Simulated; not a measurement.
Consider the silylene formation by 1,1-elimination: `C[Si](C)(C)[CH2][Ga]([F])[F]` → `C[CH2][Ga]([F])[F]` + `C[Si]C`.

Program: an electronic-structure code. Geometries: PBE0-D4/def2-TZVP. ΔE: electronic, gas phase. CCSD(T)/CBS adds triple-zeta CCSD(T) − MP2 to the extrapolated MP2 energy (def2 sets, frozen cores). For Ga outer-core shells are correlated without core-valence functions, which leaves a few kJ/mol of doubt a bond. Scalar relativity is left out up to krypton. One conformer a species, not always the lowest.

```json
{"species": "`C[Si](C)(C)[CH2][Ga]([F])[F]`", "CCSD(T)/CBS(def2) energy (Eh)": "-2571.59947"}
{"species": "`C[CH2][Ga]([F])[F]`", "CCSD(T)/CBS(def2) energy (Eh)": "-2202.73789"}
{"species": "`C[Si]C`", "CCSD(T)/CBS(def2) energy (Eh)": "-368.74530"}
```

(1) Work out ΔE.

Largest T1 diagnostic among the species: 0.013.

Results:

(1) ΔE = (-2202.73789) + (-368.74530) − (-2571.59947) = 0.11628 Eh = +305.3 kJ/mol.

From BLYP to BHLYP (50 % exact exchange), in def2-TZVPP and without D4, ΔE moves by +38.1 kJ/mol. In def2-TZVPP, CCSD(T) changes the Hartree–Fock value by +26.8 kJ/mol (the triples alone add +4.9 kJ/mol) and MP2 changes it by +47.8 kJ/mol.

Wall-clock times of runs on species here: PBE0-D4/def2-TZVP vibrational analysis (2 runs), 75 s to 2.6 min each. They ran on 2 to 4 threads of Arm Neoverse V1 (where recorded). Some shared hosts; development build.
